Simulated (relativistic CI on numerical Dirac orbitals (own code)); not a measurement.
## Hs XCII: q coefficients and field-shift factors

Method of calculation: Dirac-Coulomb-Breit CI, KLI orbitals optimised for each configuration, derivatives by finite differences, unscaled Slater integrals, QED left out (own radial code, finite nucleus).

Configuration list (outside the closed core [Ne]): 3s²3p⁵, 3s²3p⁴3d, 3s3p⁶, 3s3p⁵3d, 3s3p⁴3d², 3p⁶3d, 3p⁵3d², 3p⁴3d³. Double excitations out of closed p, d and f shells are left out; levels of such configurations are missing from the list, as are those of other unlisted configurations, and high levels can miss mixing partners.

With x = (α/α₀)² − 1 an excitation energy changes as ω = ω₀ + qx; K = 2q/ω₀ is the relative enhancement. Terms are leading LS components, so labels can repeat. The field-shift factor is F = δν/δ⟨r²⟩ for the transition from the lowest level.

Lowest level 3s²3p⁵ ²P°3/2.

| Level | ω₀ (cm⁻¹) | q (cm⁻¹) | F (GHz/fm²) |
| --- | --- | --- | --- |
| 3s²3p⁴3d ²D3/2 | 3137477 | 416100 | 491 |
| 3s²3p⁴3d ⁴D5/2 | 3227913 | 408000 | 503 |
| 3s²3p⁴3d ²F7/2 | 3237043 | 378300 | 510 |
| 3s²3p⁴3d ⁴P1/2 | 3240975 | 422800 | 455 |
| 3s²3p⁴3d ²D3/2 | 3532788 | 429600 | 538 |
| 3s²3p⁴3d ²F7/2 | 6776446 | 4.215e+06 | 1260 |
| 3s²3p⁴3d ⁴F9/2 | 6793943 | 4.2e+06 | 1290 |
| 3s²3p⁴3d ²P1/2 | 6934262 | 4.26e+06 | 1110 |
| 3s²3p⁴3d ²D5/2 | 7195088 | 4.256e+06 | 1290 |
| 3s²3p⁴3d ²P3/2 | 7292311 | 4.268e+06 | 1290 |
| 3s²3p⁴3d ²D5/2 | 7350164 | 4.27e+06 | 1240 |
| 3s²3p⁵ ²P°1/2 | 19323089 | 3.243e+07 | -46400 |
| 3s3p⁶ ²S1/2 | 22176305 | 3.297e+07 | -120000 |
| 3s²3p⁴3d ⁴D1/2 | 22357845 | 3.295e+07 | -100000 |
| 3s²3p⁴3d ⁴F3/2 | 22425909 | 3.277e+07 | -45600 |
| 3s²3p⁴3d ²G7/2 | 22500298 | 3.271e+07 | -45500 |
| 3s²3p⁴3d ⁴F5/2 | 22500758 | 3.275e+07 | -45500 |
| 3s²3p⁴3d ²D5/2 | 22966659 | 3.291e+07 | -45900 |
| 3s²3p⁴3d ²D3/2 | 23025217 | 3.293e+07 | -46000 |
| 3s3p⁶ ²S1/2 | 23248022 | 3.313e+07 | -108000 |
| 3s3p⁵3d ⁴P°1/2 | 25462094 | 3.362e+07 | -237000 |
| 3s3p⁵3d ⁴P°3/2 | 25608604 | 3.362e+07 | -237000 |
| 3s3p⁵3d ⁴D°5/2 | 25678399 | 3.361e+07 | -238000 |

At this charge energies of transitions that change n are usually good to better than 1 %, and those within a shell (Δn = 0) to a few per cent.

(1) Which transition from the lowest level has the largest |K|?

## Answers

(1) 3s²3p⁵ ²P°1/2 at 19323089 cm⁻¹, K = 3.36.
